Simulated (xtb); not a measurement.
Intended: Cl₃Pb (SMILES [Cl][Pb-]([Cl])[Cl]), charge -1, singlet, geometry from GFN2-xTB (such geometries of metal compounds can be far from the true shape), atoms displaced at random by about 0.06 Å a coordinate, GFN2-xTB in xtb.

The xtb input:
```
$ xtb mol.xyz --gfn 2 --chrg -1 --uhf 0 --hess --json

# file mol.xyz
4

Pb    -0.08403099    -0.01914365     0.41212269
Cl     2.36498054    -0.62211887    -0.69718556
Cl    -0.73704986     2.18600805    -0.67925094
Cl    -1.53633923    -1.71560841    -0.64818163
```

What the program printed (banner, timings and long lists left out):

```
   ID    Z sym.   atoms
    1   82 Pb     1
    2   17 Cl     2-4

           -------------------------------------------------
          |                Calculation Setup                |
           -------------------------------------------------

           -------------------------------------------------
          |                 G F N 2 - x T B                 |
           -------------------------------------------------

          ...................................................
          :                      SETUP                      :
          :.................................................:
          :  # basis functions                  34          :
          :  # atomic orbitals                  31          :
          :  # shells                           11          :
          :  # electrons                        26          :
          :  max. iterations                   250          :
          :  Hamiltonian                  GFN2-xTB          :
          :  restarted?                      false          :
          :  GBSA solvation                  false          :
          :  PC potential                    false          :
          :  electronic temp.          300.0000000     K    :
          :  accuracy                    1.0000000          :
          :  -> integral cutoff          0.2500000E+02      :
          :  -> integral neglect         0.1000000E-07      :
          :  -> SCF convergence          0.1000000E-05 Eh   :
          :  -> wf. convergence          0.1000000E-03 e    :
          :  Broyden damping             0.4000000          :
          :  net charge                         -1          :
          :  unpaired electrons                  0          :
          ...................................................

 iter      E             dE          RMSdq      gap      omega  full diag
   1    -16.3263207 -0.163263E+02  0.718E+00    6.39       0.0  T
   2    -16.3617329 -0.354122E-01  0.282E+00    5.05       1.0  T
   3    -16.3638937 -0.216080E-02  0.164E+00    4.63       1.0  T
   4    -16.3640433 -0.149579E-03  0.777E-01    4.75       1.0  T
   5    -16.3643301 -0.286840E-03  0.315E-01    4.65       1.0  T
   6    -16.3644089 -0.787679E-04  0.176E-01    4.66       1.0  T
   7    -16.3644341 -0.252336E-04  0.292E-02    4.65       1.7  T
   8    -16.3644346 -0.489193E-06  0.244E-02    4.65       2.0  T
   9    -16.3644355 -0.911839E-06  0.117E-02    4.65       4.3  T
[...]
         :: total energy             -16.363797657785 Eh    ::
[...]
       4    169.33    -0.72837 ( 99.25%)    -0.69513 (  0.75%)    -0.72811
       5    235.61    -0.54735 ( 99.80%)    -0.59728 (  0.20%)    -0.54745
       6    268.31    -0.47915 ( 99.88%)    -0.55879 (  0.12%)    -0.47924
   ------------------------------------------------------------------------

   temp. (K)  partition function   enthalpy   heat capacity  entropy
                                   cal/mol     cal/K/mol   cal/K/mol   J/K/mol
 298.15  VIB   204.                 2510.420     10.427     18.000
         ROT  0.700E+06              888.752      2.981     29.726
         INT  0.143E+09             3399.173     13.408     47.726
         TR   0.537E+28             1481.254      4.968     43.105
         TOT                        4880.4267    18.3761    90.8306   380.0353

       T/K    H(0)-H(T)+PV         H(T)/Eh          T*S/Eh         G(T)/Eh
   ------------------------------------------------------------------------
    298.15    0.777745E-02    0.974439E-02    0.431566E-01   -0.334122E-01
   ------------------------------------------------------------------------

         :::::::::::::::::::::::::::::::::::::::::::::::::::::
         ::                  THERMODYNAMIC                  ::
         :::::::::::::::::::::::::::::::::::::::::::::::::::::
         :: total free energy         -16.397209815858 Eh   ::
         ::.................................................::
         :: total energy              -16.363797657800 Eh   ::
         :: zero point energy           0.001966939146 Eh   ::
         :: G(RRHO) w/o ZPVE           -0.035379097204 Eh   ::
         :: G(RRHO) contrib.           -0.033412158059 Eh   ::
         :::::::::::::::::::::::::::::::::::::::::::::::::::::

           -------------------------------------------------
          | TOTAL ENERGY              -16.363797657800 Eh   |
          | TOTAL ENTHALPY            -16.354053263706 Eh   |
          | TOTAL FREE ENERGY         -16.397209815858 Eh   |
          | GRADIENT NORM               0.028185339214 Eh/α |
          | HOMO-LUMO GAP               4.653732077161 eV   |
           -------------------------------------------------
########################################################################
[WARNING] Runtime exception occurred
-1- hessian_numhess: Hessian on incompletely optimized geometry!
########################################################################

normal termination of xtb
```

Q: Find the mistake and give the fix.

A: --hess was run on a geometry that wasn't optimised. The run ends without an error, but with the wrong result: -16.36380 Eh against -16.36757 Eh for the correct input (2.37 kcal/mol). Signs: gap 4.65 eV in place of 5.03 eV; gradient norm 0.028 Eh/bohr in place of 0.000 Eh/bohr. Mend: use --ohess.
```diff
-$ xtb mol.xyz --gfn 2 --chrg -1 --uhf 0 --hess --json
+$ xtb mol.xyz --gfn 2 --chrg -1 --uhf 0 --ohess --json
```
